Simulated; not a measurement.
C2H10Al2, singlet, geometry from GFN2-xTB (such geometries of metal compounds can be far from the true shape); B3LYP5/6-31G* in the program.

Input for the program:
Input:
```yaml
crystal:
  periodic: [false, false, false]
  atoms:
    - {symbol: Al, position_ang: [1.28736537, -0.01642584, 0.22825477]}
    - {symbol: Al, position_ang: [-1.29083694, 0.01525372, 0.20781473]}
    - {symbol: C, position_ang: [0.02296813, 1.65687461, -0.32912975]}
    - {symbol: H, position_ang: [0.89539828, 2.29703449, -0.10511443]}
    - {symbol: H, position_ang: [-0.83691170, 2.31832018, -0.11884823]}
    - {symbol: H, position_ang: [0.03035899, 1.54625732, -1.43281829]}
    - {symbol: H, position_ang: [1.69750573, -0.02562045, 1.72313156]}
    - {symbol: H, position_ang: [2.40877121, -0.02718069, -0.84858799]}
    - {symbol: C, position_ang: [-0.01765425, -1.65508046, -0.33835543]}
    - {symbol: H, position_ang: [-0.89351296, -2.29639794, -0.13170284]}
    - {symbol: H, position_ang: [0.83879701, -2.31768363, -0.11796905]}
    - {symbol: H, position_ang: [-0.00747711, -1.53853160, -1.44141118]}
    - {symbol: H, position_ang: [-1.72472561, 0.01643009, 1.69600003]}
    - {symbol: H, position_ang: [-2.39495672, 0.03184494, -0.88667205]}
basis:
  gaussian:
    orbitals: 6-31G*
hamiltonian:
  xc: b3lyp5
accuracy: high
```

Output, abridged:

```
Functional definition: B3LYP5
2196 factors; integrals over basis functions are off by at most 3.9e-9 eV
mean field evaluation 1: about -15418.5880 eV, gradient 5.6e1 eV
mean field evaluation 2: about -15415.5519 eV, gradient 6.3e1 eV
mean field evaluation 4: about -15426.0200 eV, gradient 6.5e-1 eV
mean field evaluation 8: about -15426.1927 eV, gradient 6.6e-2 eV
mean field evaluation 16: about -15426.1927 eV, gradient 8.1e-6 eV
mean field -15426.19269670 eV, -566.9021253548 hartree, gradient 8.0e-9 eV, S^2 0.000000; 0 other end points of the search recorded, 0 dependent functions left out
reference -15426.19274747 eV, -566.9021272204 hartree; 24, 24 occupied and 64, 64 virtual orbitals, 2196 factors
Total energy: -15426.19274747 eV, -566.9021272204 hartree
```
